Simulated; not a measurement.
The gradient vanishes at this geometry of BFH (charge +1), reached from a start meant as [BFH]+.

```xyz
3

B      1.4232     0.0311     0.0158
F     -0.2329    -0.0040    -0.0025
H     -1.1903    -0.0271    -0.0134
```
Charge +1, spin multiplicity 1.

Task: A frequency calculation with PBE0-D3(BJ)/def2-TZVP, restricted follows. What does it show?

Result: Saddle of order 2, 388i, 387i cm⁻¹. Harmonic wavenumbers (cm⁻¹): 388i, 387i, 357, 3566. The lowest imaginary mode moves mainly H3. Stepping along it and relaxing lowers the energy by 1.78 kcal/mol: the bonds are kept (that point against this one: sorted bond angles differing by up to 49°), and the point group is then Cs (minimum). The finite-difference Hessian keeps the D3 coordination weights fixed. Another start of this set ends 86.3 kcal/mol lower than the final point (the intended structure, bonds B1–F2, B1–H3; C∞v).
